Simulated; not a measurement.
Values are calculated unless marked as measured or tabulated.
Ra53+, configuration [Ar] 3d10 4s2 4p5. Level of theory: Dirac Kohn-Sham, relativistic LDA (MacDonald-Vosko exchange, VWN5 correlation), spin-unpolarised, spherical densities, finite nucleus; open shells fill j = l - 1/2 first; Fermi nuclear charge, rms radius 5.7211 fm (a radial shooting solver on a logarithmic mesh with Libxc functionals).

Unscreened Slater integrals over Kohn-Sham orbitals (eV). Large and small components are both included.

\begin{tabular}{lr}
integral & value \\ \hline
F0(4p3/2,4p3/2) & 74.068 \\
F2(4p3/2,4p3/2) & 38.170 \\
F0(4p3/2,4p1/2) & 76.712 \\
G2(4p3/2,4p1/2) & 37.806 \\
F0(4p3/2,4s1/2) & 76.088 \\
G1(4p3/2,4s1/2) & 50.226 \\
F0(4p3/2,3d5/2) & 93.874 \\
F2(4p3/2,3d5/2) & 27.447 \\
G1(4p3/2,3d5/2) & 8.7591 \\
G3(4p3/2,3d5/2) & 8.9349 \\
F0(4p1/2,4p1/2) & 79.849 \\
F0(4p1/2,4s1/2) & 79.075 \\
G1(4p1/2,4s1/2) & 52.204 \\
F0(4p1/2,3d5/2) & 99.726 \\
G3(4p1/2,3d5/2) & 10.021 \\
F0(4s1/2,4s1/2) & 78.403 \\
F0(4s1/2,3d5/2) & 97.871 \\
G2(4s1/2,3d5/2) & 9.5321 \\
F0(3d5/2,3d5/2) & 169.89 \\
F2(3d5/2,3d5/2) & 87.344 \\
F4(3d5/2,3d5/2) & 56.380 \\
\end{tabular}

Timing: the run behind this took 0.12 s on one thread (processor not recorded).
